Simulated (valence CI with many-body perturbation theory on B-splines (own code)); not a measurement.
## Which ion has this spectrum?

A relativistic CI+MBPT calculation for an atom or ion with 32 electrons gives these levels (× 10³ cm⁻¹):

| J | Parity | E | g |
| --- | --- | --- | --- |
| 0 | even | 0.00 |  |
| 1 | even | 3717.6 | 1.49 |
| 2 | even | 3767.8 | 1.16 |
| 2 | odd | 5082.3 | 1.51 |
| 1 | odd | 5255.2 | 1.11 |
| 2 | odd | 5686.9 | 0.75 |
| 1 | odd | 5925.3 | 0.84 |
| 2 | odd | 6553.3 | 1.28 |
| 3 | odd | 6567.8 | 1.10 |
| 1 | even | 7067.1 | 0.46 |
| 2 | even | 7117.4 | 1.11 |
| 2 | even | 7525.7 | 1.32 |
| 0 | even | 7637.5 |  |
| 3 | even | 7900.6 | 1.33 |

The energies are calculated, and their last digits are not significant.

Problem. Which is it?
A. Cf66+
B. Md69+
C. Bk65+
D. Es67+

Solution. D. Es67+, ground level (4s^2 4p1/2^2) J=0.

Time and hardware: the run behind this took 2.6 min of wall time on one thread of Arm Neoverse V2. The host was shared with other jobs.
